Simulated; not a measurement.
Reactions of C2H8O2Si2 (`O[SiH](O)C=C[SiH3]`).

Computed with an electronic-structure code on PBE0-D4/def2-TZVP structures; ΔE is electronic, products minus reactants. CBS: MP2 limit from def2 TZ/QZ plus the TZ coupled-cluster correction, frozen cores. This one scheme is used for every species, atoms too. Double bonds are as drawn, so ΔE can hold a change between cis and trans. Functionals use def2-TZVPP. No spin–orbit coupling; open shells (•) take unrestricted orbitals. Spin–orbit coupling would lower the free atoms: a little for C, O, Si. Each species was taken in one conformer, which may not be the lowest.

```csv
reaction,MP2/CBS(def2) (kcal/mol),PBE-D4 (kcal/mol),B2PLYP (kcal/mol),HF/CBS(def2) (kcal/mol)
`O[SiH](O)/C=C/[SiH3]` + `O[SiH](O)S` → `O[SiH](O)S[SiH](O)O` + `C=C[SiH3]`,-20.6,-20.3,-18.7,-16.8
`O[SiH](O)/C=C/[SiH3]` + `N[SiH2]F` → `O[SiH](O)N[SiH2]F` + `C=C[SiH3]`,-18.1,-16.0,-17.8,-19.8
`O[SiH](O)/C=C/[SiH3]` + `[OH][Al]([O][SiH3])[O][SiH3]` → `[SiH3][O][Al]([O][SiH3])[O][SiH3]` + `C=C[SiH](O)O`,-27.2,-23.1,-28.1,-33.9
`O[SiH](O)/C=C/[SiH3]` → `C=C[SiH3]` + `O[Si]O`,35.5,30.0,29.5,30.8
`O[SiH](O)/C=C/[SiH3]` → `C=C[SiH](O)O` + `[SiH2]`,59.8,56.2,53.8,50.3
`O[SiH](O)/C=C/[SiH3]` + `C[SiH](O)O` → `C[SiH](O)O[SiH](O)O` + `C=C[SiH3]`,-33.4,-29.9,-33.7,-38.2
`O[SiH](O)/C=C/[SiH3]` → 2 C• + 8 H• + 2 O• + 2 Si•,1290.9,1277.9,1252.3,933.5
`O[SiH](O)/C=C/[SiH3]` + `NBO` → `OBN[SiH3]` + `C=C[SiH](O)O`,-12.6,-9.6,-12.3,-14.9
`O[SiH](O)/C=C/[SiH3]` + `C[SiH](O)O[SiH3]` → `C[SiH](O)O[SiH](O)O` + `[SiH3]/C=C/[SiH3]`,-8.1,-8.5,-8.1,-7.4
`O[SiH](O)/C=C/[SiH3]` → `C=C[Si](O)(O)[SiH3]`,2.2,-2.5,1.1,3.1
```

(1) Give the CCSD(T)/CBS values in the same order. (Best estimate.)

Largest T1 diagnostic: 0.015, for `O[Si]O`.

## Answers

(1) Computed: -19.5, -18.2, -27.2, 32.4, 55.0, -33.6, 1270.8, -12.4, -8.4, 0.7 kcal/mol.

Wall times of runs on species here (3 to 16 atoms): PBE0-D4/def2-TZVPP single point (18 runs), 0.25 to 29 s each on 2 to 8 threads, plus one NVIDIA H100 GPU for 7 of the runs; PBE0-D4/def2-TZVP vibrational analysis (12 runs), 0.9 s to 2.8 min each on 2 to 8 threads, plus one NVIDIA H100 GPU for 2 of the runs. They ran on various AMD EPYC, Arm Neoverse and Intel Xeon processors (where recorded). Some hosts and some GPUs were shared, so the times are rough. The program was a development build.
